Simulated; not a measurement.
All-electron atom: Po I in [Hg] 6p4. Method: scalar-relativistic Kohn-Sham, PBE, spin-unpolarised, spherical densities, finite nucleus; Fermi nuclear charge, rms radius 5.5628 fm; computed with a radial shooting solver on a logarithmic mesh with Libxc functionals.

X-ray form factor f0, the Fourier transform of the density (f0(0) = 84):

sin(theta)/lambda (1/angstrom)  f0 (electrons)
0.05                                    82.658
0.1                                     79.288
0.15                                    75.094
0.2                                     70.855
0.25                                    66.841
0.3                                     63.083
0.4                                     56.265
0.5                                     50.346
0.6                                     45.305
0.8                                     37.377
1                                       31.291
1.25                                    25.269
1.5                                     20.784
2                                       15.632

The calculation behind this needed 0.12 s of wall time on one thread (processor not recorded).
